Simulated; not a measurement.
The program was given this input:
Input:
```yaml
crystal:
  periodic: [false, false, false]
  atoms:
    - {symbol: S, position_ang: [-0.00000000, -0.00000000, -0.95002097]}
    - {symbol: S, position_ang: [0.00000000, 0.00000000, 0.95002097]}
basis:
  gaussian:
    orbitals: aug-cc-pVDZ
hamiltonian:
  xc: {name: B97M-V}
magnetization: {spin_polarized: true, initial_magnetization: 2}
accuracy: high
```

Problem. What is the computed <S^2> (B97M-V/aug-cc-pVDZ)?

Solution. 2.006

Problem. Predict the total energy from B97M-V/aug-cc-pVDZ.

Solution. -796.1714 Eh

Problem. Give the number of basis functions at the level B97M-V/aug-cc-pVDZ.

Solution. 54
